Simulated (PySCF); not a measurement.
## How methods differ on the excitation energy of Po(2+)

Po(2+) [Xe] 4f14 5d10 6s2 6p2 (3P) → Po(2+) [Xe] 4f14 5d10 6s1 6p2 6d1 (high-spin determinant), as a difference of total energies. All numbers are calculated (PySCF 2.14, a scalar-relativistic core potential, in aug-cc-pwCVDZ-PP with ECP60MDF (6s5p4d1f, 48 functions)). Correlated levels: valence and next inner shell: nothing frozen outside the core potential. The calculations carry no spin-orbit coupling.

```json
{"method": "UHF", "excitation energy (eV)": "21.545"}
{"method": "MP2 (valence and next inner shell)", "excitation energy (eV)": "23.522"}
{"method": "SCS-MP2 (valence and next inner shell)", "excitation energy (eV)": "23.501"}
{"method": "CCSD (valence and next inner shell)", "excitation energy (eV)": "23.049"}
{"method": "CCSD(T) (valence and next inner shell)", "excitation energy (eV)": "22.979"}
```

Task: How much does correlation contribute at CCSD(T) (valence and next inner shell)?

Result: 22.979 − (21.545) = 1.434 eV, measured against UHF.

Spin-orbit coupling is strong in these open shells (close to jj coupling). The scalar numbers leave it out and a first-order estimate fails, so it can dominate the gap to the real levels.

The promoted electron is Rydberg-like, and one or two diffuse shells describe it only roughly, which tends to raise the upper state.

The coupled-cluster amplitudes are large for the upper state (T1 above 0.03 or a double amplitude above 0.15), so a single reference is strained.

One determinant can mix LS terms or lose the atom's symmetry, so its energy needn't be that of a pure term.
